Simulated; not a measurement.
Values are calculated unless marked as measured or tabulated.
Cr9+, 15 electrons, occupied as [Ne] 3p3 3d2 (not the ground configuration). Level of theory: non-relativistic Kohn-Sham, PBE, spin-polarised, spherical densities, point nucleus; open shells are filled with parallel spins first (a radial shooting solver on a logarithmic mesh with Libxc functionals).

Local quantities along the radius. ELF = 1/(1 + alpha^2) is the electron localisation function; alpha = (tau - tau_W)/tau_unif compares the Pauli kinetic energy density with that of the uniform gas (summed over spins).

```
   r/bohr * ELF (the largest magnitude, 1, reaches the edge; | marks zero)
 0.005016 |                                                      *
 0.006428 |                                                      *
 0.008237 |                                                      *
  0.01056 |                                                      *
  0.01363 |                                                      *
  0.01747 |                                                      *
  0.02239 |                                                      *
  0.02869 |                                                      *
  0.03677 |                                                     *
  0.04712 |                                                   *
  0.06038 |                                          *
  0.07799 |                        *
  0.09995 |              *
   0.1281 |                   *
   0.1641 |                                  *
   0.2103 |                                           *
   0.2695 |                                            *
   0.3454 |                                  *
   0.4461 |              *
   0.5717 |                    *
   0.7326 |                                  *
   0.9388 |                                    *
    1.203 |                         *
    1.542 |      *
    1.976 *
    2.552 *
```

On this mesh the ELF has minima near r = 0.100, 0.50 bohr, which separate the shells, and maxima near 0.24 (0.83), 0.83 (0.68).

Self-consistent cycle (total energy in hartree, residual of the potential): 1: -1002.712959, 1e+01; 2: -1006.383928, 9e+00; 3: -1008.939238, 2e-01; 4: -1008.940344, 1e-01; 5: -1008.940744, 1e-02; 6: -1008.940749, 4e-04; 7: -1008.940749, 6e-05; 8: -1008.940749, 8e-07; 9: -1008.940749, 4e-07; 10: -1008.940749, 2e-07; 11: -1008.940749, 6e-08; 12: -1008.940749, 3e-09.

Cost: the calculation behind this took 0.11 s of wall time on one thread (processor not recorded).
